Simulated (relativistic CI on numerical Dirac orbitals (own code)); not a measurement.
Calculated levels, Th35+

These numbers are calculated, not measured: Dirac-Coulomb-Breit CI, separate exchange-only KLI orbitals for each configuration, model QED (radiative potential, 1s self-energy scaled to tabulated hydrogen-like ionisation energies), unscaled Slater integrals (own radial code, finite nucleus).

Configuration list (outside the closed core [Ar] 3d10): 4s2.4p6.4d10.4f9, 4s2.4p6.4d9.4f10, 4s2.4p6.4d10.4f8.5s, 4s2.4p6.4d8.4f11, 4s2.4p6.4d10.4f7.5s2, 4s2.4p6.4d10.4f8.5p, 4s2.4p5.4d10.4f10, 4s2.4p6.4d10.4f8.5d, 4s.4p6.4d10.4f10, 4p6.4d10.4f11, 4s.4p5.4d10.4f11. Levels of other configurations are missing.

| No. | Configuration | Term | J | E (cm⁻¹) | % | Lifetime (s) | jj configuration (%) |
| --- | --- | --- | --- | --- | --- | --- | --- |
| 41 | 4s2.4p6.4d10.4f9 | 4M° | 19/2 | 195915.6 | 69 | 8.56e-05 | 4f5/2^4 4f7/2^5 (96) |
| 42 | 4s2.4p6.4d10.4f9 | 4D° | 7/2 | 197193.2 | 21 | 1.05e-04 | 4f5/2^4 4f7/2^5 (51) |
| 43 | 4s2.4p6.4d10.4f9 | 6P° | 5/2 | 198283.4 | 30 | 4.54e-05 | 4f5/2^4 4f7/2^5 (67) |
| 44 | 4s2.4p6.4d10.4f9 | 4P° | 1/2 | 199076.0 | 67 | 5.21e-05 | 4f5/2^4 4f7/2^5 (86) |
| 45 | 4s2.4p6.4d10.4f9 | 2I° | 13/2 | 199396.6 | 30 | 2.24e-04 | 4f5/2^5 4f7/2^4 (63) |
| 46 | 4s2.4p6.4d10.4f9 | 6P° | 7/2 | 201969.3 | 22 | 1.14e-04 | 4f5/2^4 4f7/2^5 (55) |
| 47 | 4s2.4p6.4d10.4f9 | 4K° | 15/2 | 205424.9 | 45 | 9.37e-05 | 4f5/2^4 4f7/2^5 (62) |
| 48 | 4s2.4p6.4d10.4f9 | 2H° | 9/2 | 208187.7 | 28 | 2.27e-04 | 4f5/2^5 4f7/2^4 (63) |
| 49 | 4s2.4p6.4d10.4f9 | 4I° | 13/2 | 213361.0 | 34 | 6.67e-05 | 4f5/2^4 4f7/2^5 (86) |
| 50 | 4s2.4p6.4d10.4f9 | 4G° | 11/2 | 214378.0 | 27 | 6.79e-05 | 4f5/2^4 4f7/2^5 (53) |
| 51 | 4s2.4p6.4d10.4f9 | 6P° | 3/2 | 217393.4 | 40 | 6.15e-05 | 4f5/2^4 4f7/2^5 (82) |
| 52 | 4s2.4p6.4d10.4f9 | 2O° | 21/2 | 218110.5 | 39 | 9.35e-05 | 4f5/2^4 4f7/2^5 (91) |
| 53 | 4s2.4p6.4d10.4f9 | 4F° | 7/2 | 218370.8 | 25 | 1.11e-04 | 4f5/2^5 4f7/2^4 (54) |
| 54 | 4s2.4p6.4d10.4f9 | 2M° | 19/2 | 218907.2 | 43 | 8.85e-05 | 4f5/2^4 4f7/2^5 (97) |
| 55 | 4s2.4p6.4d10.4f9 | 4P° | 5/2 | 221587.3 | 27 | 3.85e-04 | 4f5/2^5 4f7/2^4 (56) |
| 56 | 4s2.4p6.4d10.4f9 | 4I° | 15/2 | 222624.5 | 40 | 1.28e-04 | 4f5/2^4 4f7/2^5 (63) |
| 57 | 4s2.4p6.4d10.4f9 | 4F° | 9/2 | 223637.1 | 36 | 9.33e-05 | 4f5/2^4 4f7/2^5 (77) |
| 58 | 4s2.4p6.4d10.4f9 | 4F° | 7/2 | 224738.9 | 44 | 7.30e-05 | 4f5/2^4 4f7/2^5 (83) |
| 59 | 4s2.4p6.4d10.4f9 | 4K° | 11/2 | 226020.4 | 36 | 1.01e-04 | 4f5/2^4 4f7/2^5 (72) |
| 60 | 4s2.4p6.4d10.4f9 | 4G° | 5/2 | 226396.9 | 43 | 7.09e-05 | 4f5/2^4 4f7/2^5 (83) |
| 61 | 4s2.4p6.4d10.4f9 | 4P° | 3/2 | 228520.3 | 26 | 6.41e-05 | 4f5/2^5 4f7/2^4 (76) |
| 62 | 4s2.4p6.4d10.4f9 | 4G° | 9/2 | 229047.0 | 47 | 7.25e-05 | 4f5/2^4 4f7/2^5 (73) |
| 63 | 4s2.4p6.4d10.4f9 | 4F° | 5/2 | 232319.9 | 29 | 6.60e-05 | 4f5/2^5 4f7/2^4 (61) |
| 64 | 4s2.4p6.4d10.4f9 | 4I° | 11/2 | 233329.1 | 29 | 8.80e-05 | 4f5/2^4 4f7/2^5 (63) |
| 65 | 4s2.4p6.4d10.4f9 | 4K° | 15/2 | 236346.1 | 37 | 1.10e-04 | 4f5/2^4 4f7/2^5 (68) |
| 66 | 4s2.4p6.4d10.4f9 | 2L° | 17/2 | 236940.0 | 54 | 1.75e-04 | 4f5/2^4 4f7/2^5 (84) |
| 67 | 4s2.4p6.4d10.4f9 | 2H° | 11/2 | 239754.0 | 38 | 7.86e-05 | 4f5/2^4 4f7/2^5 (57) |
| 68 | 4s2.4p6.4d10.4f9 | 2D° | 3/2 | 242736.4 | 27 | 1.72e-04 | 4f5/2^5 4f7/2^4 (62) |
| 69 | 4s2.4p6.4d10.4f9 | 2O° | 23/2 | 244038.1 | 100 | 7.92e-04 | 4f5/2^4 4f7/2^5 (100) |
| 70 | 4s2.4p6.4d10.4f9 | 4H° | 13/2 | 244299.5 | 42 | 1.30e-04 | 4f5/2^4 4f7/2^5 (52) |

Energies count from the lowest computed level; ° marks odd parity; lifetimes are radiative, by E1, M1, E2, M2 decay to levels of this space only. Filled j subshells are mostly left out of the jj labels.

The mean weight of the leading LS term, summed over parents, in these 30 levels is 39 %, and that of the leading jj configuration (from the same eigenvectors) 71 %, so jj coupling describes them better and the LS labels are nominal.

At this charge energies of transitions that change n are usually good to better than 1 %, and those within a shell (Δn = 0) to a few per cent. Terms inside the open d or f shell come out 10 to 20 % too wide with unscaled integrals.

LS names give the leading component of a level, which can be under half, so a name can repeat, a term be missing and a line seem to break the LS rules.

The run behind this took 15 s on one thread (processor not recorded).
